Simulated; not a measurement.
Computed with an electronic-structure code on PBE0-D4/def2-TZVP structures; ΔE is electronic, products minus reactants. CBS: MP2 limit from def2 TZ/QZ plus the TZ coupled-cluster correction, frozen cores. DFT in def2-TZVPP. Elements past krypton have def2 core potentials. For Sb outer-core shells are correlated without core-valence functions, which leaves a few kJ/mol of doubt a bond. Each species was taken in one conformer, which may not be the lowest.

Consider the redistribution: `C=C[SiH2][SiH3]` + `[CH3][Sb]([SiH3])[SH]` → `C=C[SiH]([SiH3])[SiH3]` + `[CH3][SbH][SH]`.

```csv
species,r2SCAN-D4 energy (Eh)
`C=C[SiH2][SiH3]`,-659.91772
`[CH3][Sb]([SiH3])[SH]`,-970.33516
`C=C[SiH]([SiH3])[SiH3]`,-950.59865
`[CH3][SbH][SH]`,-679.64532
```

(1) Work out ΔE.

Largest T1 diagnostic among the species: 0.013.

Results:

(1) ΔE = (-950.59865) + (-679.64532) − (-659.91772) − (-970.33516) = 0.00891 Eh = +5.6 kcal/mol. CCSD(T)/CBS gives +7.2 kcal/mol.

Wall times of runs on species here: PBE0-D4/def2-TZVP vibrational analysis (2 runs), 1.8 to 2.2 min each. They ran on 2 to 4 threads of Arm Neoverse V1 (where recorded). Some shared hosts; development build.
